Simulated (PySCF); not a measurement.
Molecule: `C=[CH][AlH2-][O+](C)C`, C4H11AlO.

Molfile (atoms numbered from 1):
```
C4H11AlO
     RDKit          3D

 17 16  0  0  0  0  0  0  0  0999 V2000
    2.9016   -0.5208   -0.2116 C   0  0  0  0  0  0  0  0  0  0  0  0
    2.0105    0.3993   -0.6171 C   0  0  0  0  0  0  0  0  0  0  0  0
    0.6080    1.1015    0.5773 Al  0  0  0  0  0  4  0  0  0  0  0  0
   -1.0116    0.1442   -0.1296 O   0  0  0  0  0  0  0  0  0  0  0  0
   -0.9557   -1.2675   -0.2737 C   0  0  0  0  0  0  0  0  0  0  0  0
   -2.3040    0.6511    0.1590 C   0  0  0  0  0  0  0  0  0  0  0  0
    3.7039   -0.9078   -0.8553 H   0  0  0  0  0  0  0  0  0  0  0  0
    2.8802   -0.9329    0.8067 H   0  0  0  0  0  0  0  0  0  0  0  0
    2.1318    0.7530   -1.6533 H   0  0  0  0  0  0  0  0  0  0  0  0
    0.6448    0.4934    2.0663 H   0  0  0  0  0  0  0  0  0  0  0  0
    0.0595    2.5952    0.3746 H   0  0  0  0  0  0  0  0  0  0  0  0
   -1.6180   -1.5802   -1.0959 H   0  0  0  0  0  0  0  0  0  0  0  0
   -1.2586   -1.7613    0.6641 H   0  0  0  0  0  0  0  0  0  0  0  0
    0.0841   -1.5239   -0.5125 H   0  0  0  0  0  0  0  0  0  0  0  0
   -2.6726    0.2474    1.1166 H   0  0  0  0  0  0  0  0  0  0  0  0
   -2.2140    1.7421    0.2263 H   0  0  0  0  0  0  0  0  0  0  0  0
   -2.9975    0.3805   -0.6525 H   0  0  0  0  0  0  0  0  0  0  0  0
  1  2  2  0
  2  3  1  0
  3  4  1  0
  4  5  1  0
  4  6  1  0
  1  7  1  0
  1  8  1  0
  2  9  1  0
  3 10  1  0
  3 11  1  0
  5 12  1  0
  5 13  1  0
  5 14  1  0
  6 15  1  0
  6 16  1  0
  6 17  1  0
M  CHG  2   3  -1   4   1
M  END
```

Geometry PBE0-D3(BJ)/def2-SVP throughout; GIAO in PySCF, gas phase, one conformer, non-relativistic; equivalent atoms averaged; basis pcSseg-1.

Problem. How do the absolute shieldings σ depend on the functional? (a selection of nuclei; ppm; last column core-seconds on shared hosts with different chips, so compare them loosely)

Solution. 
```
functional                    kind    C2    C1    Al3     O4     H9     H7     H8  H10/H11  H12/H13/H14/H15/H16/H17  core-s
        HF            Hartree–Fock  33.1  43.4  449.1  358.7  25.08  25.31  25.52    27.95                    28.17     5.8
       LDA                     LDA  15.1  25.4  356.5  328.3  23.75  23.96  24.34    26.22                    27.19      14
       PBE                     GGA  24.1  32.8  383.7  320.0  24.37  24.47  24.86    26.90                    27.61      19
      BLYP                     GGA  18.5  29.7  383.8  314.7  24.70  24.81  25.19    27.24                    27.75      19
      BP86                     GGA  24.1  32.7  384.6  320.8  24.48  24.57  24.94    26.99                    27.65      18
      OPBE                     GGA  37.9  43.4  410.2  322.1  24.39  24.42  24.83    27.10                    27.68      19
       KT2                     GGA  37.8  44.7  399.1  320.9  24.63  24.64  25.07    26.86                    27.58      22
       KT3                     GGA  39.9  47.0  416.2  316.3  24.85  24.84  25.26    27.35                    27.77      21
     B97-D                     GGA  29.5  38.1  408.9  319.3  24.80  24.84  25.22    27.42                    27.79      22
     B3LYP           global hybrid  20.8  31.6  396.2  326.0  24.72  24.87  25.20    27.37                    27.80      12
      PBE0           global hybrid  27.0  35.2  400.7  332.9  24.46  24.59  24.93    27.13                    27.71      29
  mPW1PW91           global hybrid  26.5  34.6  401.7  332.1  24.55  24.67  25.01    27.23                    27.76      13
      WP04           global hybrid  17.8  28.2  418.6  312.0  25.34  25.44  25.69    28.44                    28.06      18
     B97-2           global hybrid  30.8  38.7  412.8  329.8  24.69  24.78  25.12    27.41                    27.82      21
 BHandHLYP           global hybrid  24.3  35.1  414.9  339.8  24.80  25.00  25.27    27.59                    27.89      18
 CAM-B3LYP  range-separated hybrid  20.8  31.9  396.7  335.7  24.62  24.81  25.10    27.31                    27.74      26
   wB97X-D  range-separated hybrid  27.3  35.1  406.1  335.9  24.65  24.79  25.07    27.33                    27.82      26
   LC-wPBE  range-separated hybrid  26.8  34.6  404.4  345.6  24.48  24.66  24.92    27.32                    27.78      36
```

Problem. Which nucleus among those listed moves most, in ppm?

Solution. Al3 (aluminium bonded to C, O, 2 H): from 356.5 ppm with LDA to 449.1 ppm with HF. The smallest spread is 0.98 ppm, at H12/H13/H14/H15/H16/H17. Proton shifts span only some 12 ppm, so a few tenths of a ppm matter as much there as several ppm in carbon.
